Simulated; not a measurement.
Reactions of C2H6BF, SMILES `BC(C)F`.

Program: an electronic-structure code. Geometries: PBE0-D4/def2-TZVP. ΔE: electronic, gas phase. CBS: MP2 limit from def2 TZ/QZ plus the TZ coupled-cluster correction, frozen cores. This one scheme is used for every species. DFT in def2-TZVPP. For Ge outer-core shells are correlated without core-valence functions, which leaves a few kJ/mol of doubt a bond. Scalar relativity is left out up to krypton. Each species was taken in one conformer, which may not be the lowest.

| reaction | ωB97M-V (eV) | PBE-D4 (eV) | ωB97X-V (eV) | CCSD(T)/CBS(def2) (eV) |
| --- | --- | --- | --- | --- |
| `BC(C)F` + `S[CH2][GeH3]` → `BS[CH2][GeH3]` + `CCF` | -1.17 | -1.27 | -1.16 | -1.21 |
| `BC(C)F` + `C=C=C=C` → `BC=C=C=C` + `CCF` | -0.42 | -0.48 | -0.42 | -0.45 |
| `BC(C)F` + `CC(N)F` → `BNC(C)F` + `CCF` | -1.51 | -1.52 | -1.49 | -1.53 |
| `BC(C)F` + `N=CO` → `CC(F)OC=N` + BH₃ | 0.44 | 0.53 | 0.40 | 0.43 |
| `BC(C)F` + `OC(F)F` → `CC(F)OC(F)F` + BH₃ | 0.43 | 0.53 | 0.39 | 0.44 |
| `BC(C)F` + H–F → `BC(F)F` + CH₄ | 0.26 | 0.27 | 0.23 | 0.39 |
| `BC(C)F` + `B[SiH2]O` → `BO[SiH2]B` + `CCF` | -1.53 | -1.49 | -1.53 | -1.55 |
| `BC(C)F` + `CCS[SiH2]C` → `BS[SiH2]C` + `CCC(C)F` | -1.32 | -1.32 | -1.32 | -1.35 |
| `BC(C)F` + `[CH3][Al]([CH3])[NH2]` → `B[NH][Al]([CH3])[CH3]` + `CCF` | -1.45 | -1.44 | -1.43 | -1.45 |
| `BC(C)F` + `CO[SiH2][AlH2]` → `BCO[SiH2][AlH2]` + `CCF` | -0.02 | -0.06 | -0.02 | -0.02 |

Largest T1 diagnostic: 0.014, for `C=C=C=C`.

Wall-clock times of runs on species here (2 to 15 atoms): PBE0-D4/def2-TZVPP single point (25 runs), 0.15 to 4.8 s each on 2 to 4 threads, plus one NVIDIA H100 GPU for 2 of the runs; PBE0-D4/def2-TZVP vibrational analysis (19 runs), 1.2 s to 3.5 min each on 2 to 4 threads. They ran on various AMD EPYC, Arm Neoverse and Intel Xeon processors (where recorded). Some hosts and some GPUs were shared with other jobs. The program was a development build.
